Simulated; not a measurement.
A set of 12 reactions (group exchange), with CCSD(T)/CBS values in kJ/mol:

```csv
reaction,ΔE
`C=C([SeH])CN` + `C=C=C` → `C=C=C[SeH]` + `C=CCN`,21.7
`F[B]([ZnH])CCl` + `CCSC` → `CS[CH2][ZnH]` + `CB(F)CCl`,-61.3
`COBCN` + `BBr` → `NCBBr` + `BOC`,-11.4
`C[Si](Cl)(Cl)C#N` + `c1ccccc1` → `C[Si](Cl)(Cl)c1ccccc1` + `C#N`,23.4
`C[Se]B(Cl)Cl` + SiH₄ → `[SiH3]B(Cl)Cl` + `C[SeH]`,91.3
`BOC` + `O[SiH2]C=S` → `CC(=S)[SiH2]O` + `BO`,-73.8
`BC1=C(S)C1` + `N=C(O)[SiH3]` → `B[SiH2]C(=N)O` + `SC1=CC1`,94.1
`N[SiH](O)O` + `C=C(C=N)OC` → `CO[Si](N)(O)O` + `C=CC=N`,-166.6
`C[BH][GeH3]` + `C1[SiH2][SiH2]1` → `[GeH3][CH]1[SiH2][SiH2]1` + `BC`,-16.4
`CO/C=C/Cl` + `CCl` → `Cl/C=C/CCl` + CH₃OH,-34.9
`C[Si](N)(Cl)Cl` + SiH₄ → `C[Si]([SiH3])(Cl)Cl` + NH₃,67.4
`BOC` + `COC#N` → `BCOC#N` + CH₃OH,147.7
```

Computed with an electronic-structure code on PBE0-D4/def2-TZVP structures; ΔE is electronic, products minus reactants. CCSD(T)/CBS adds triple-zeta CCSD(T) − MP2 to the extrapolated MP2 energy (def2 sets, frozen cores). This one scheme is used for every species. Double bonds are as drawn, so ΔE can hold a change between cis and trans. DFT in def2-TZVPP. B3LYP here is the variant with VWN-RPA as its local correlation; programs differ in this. For Br, Ge, Se outer-core shells are correlated without core-valence functions, which leaves a few kJ/mol of doubt a bond. Scalar relativity is left out up to krypton. Each species was taken in one conformer, which may not be the lowest.

Give the mean, mean absolute and largest difference (level minus CCSD(T)/CBS, kJ/mol) for: r2SCAN-D4, B3LYP-D4, ωB97X-V, PBE, r2SCAN, PBE0, B3LYP, HF/def2-TZVPP, MP2/def2-TZVPP, SCS-MP2/def2-TZVPP, CCSD/def2-TZVPP, MP2/def2-QZVPP, SCS-MP2/def2-QZVPP, MP2/CBS(def2). (Best estimate.)

The calculation gave: 
```json
{"level": "r2SCAN-D4", "mean": "2.9", "mean absolute": "5.1", "largest": "13.4"}
{"level": "B3LYP-D4", "mean": "2.9", "mean absolute": "4.0", "largest": "11.5"}
{"level": "ωB97X-V", "mean": "1.9", "mean absolute": "3.6", "largest": "10.2"}
{"level": "PBE", "mean": "3.8", "mean absolute": "8.8", "largest": "20.2"}
{"level": "r2SCAN", "mean": "3.4", "mean absolute": "5.4", "largest": "13.3"}
{"level": "PBE0", "mean": "2.3", "mean absolute": "6.3", "largest": "12.9"}
{"level": "B3LYP", "mean": "5.0", "mean absolute": "7.9", "largest": "16.4"}
{"level": "HF/def2-TZVPP", "mean": "3.4", "mean absolute": "9.5", "largest": "20.0"}
{"level": "MP2/def2-TZVPP", "mean": "0.8", "mean absolute": "5.6", "largest": "12.2"}
{"level": "SCS-MP2/def2-TZVPP", "mean": "2.0", "mean absolute": "3.7", "largest": "9.5"}
{"level": "CCSD/def2-TZVPP", "mean": "0.9", "mean absolute": "2.7", "largest": "4.9"}
{"level": "MP2/def2-QZVPP", "mean": "0.1", "mean absolute": "5.7", "largest": "12.3"}
{"level": "SCS-MP2/def2-QZVPP", "mean": "1.2", "mean absolute": "3.2", "largest": "8.5"}
{"level": "MP2/CBS(def2)", "mean": "-0.4", "mean absolute": "5.9", "largest": "12.9"}
```

The largest T1 diagnostic in the set is 0.015, for `CC(=S)[SiH2]O` (customary mark 0.02).

CCSD(T)/CBS is a level of theory with its own doubt, and the functionals carry their triple-zeta basis error, so these figures describe this set and don't rank the functionals.

Wall times of runs on species here (3 to 18 atoms): PBE0-D4/def2-TZVPP single point (44 runs), 0.3 to 6 s each on 2 to 6 threads, plus one NVIDIA H100 GPU for 2 of the runs; B3LYP-D4/def2-TZVPP single point (44 runs), 0.35 to 9.5 s each on 2 to 6 threads, plus one NVIDIA H100 GPU for 2 of the runs; wB97X-V/def2-TZVPP single point (44 runs), 0.85 to 13 s each on 2 to 6 threads, plus one NVIDIA H100 GPU for 2 of the runs; PBE0-D4/def2-TZVP relaxation (44 runs), 1.3 to 80 s each on 2 to 6 threads, plus one NVIDIA H100 GPU for 3 of the runs; CCSD(T)/def2-QZVPP single point (10 runs), 3.6 s to 1.9 min each on 2 to 4 threads, plus one NVIDIA H100 GPU for 2 of the runs; PBE0-D4/def2-TZVP vibrational analysis (32 runs), 3.6 s to 3.9 min each on 2 to 4 threads, plus one NVIDIA H100 GPU for one of the runs. They ran on various AMD EPYC, Arm Neoverse and Intel Xeon processors (where recorded). Some hosts and some GPUs were shared with other jobs. The program was a development build.
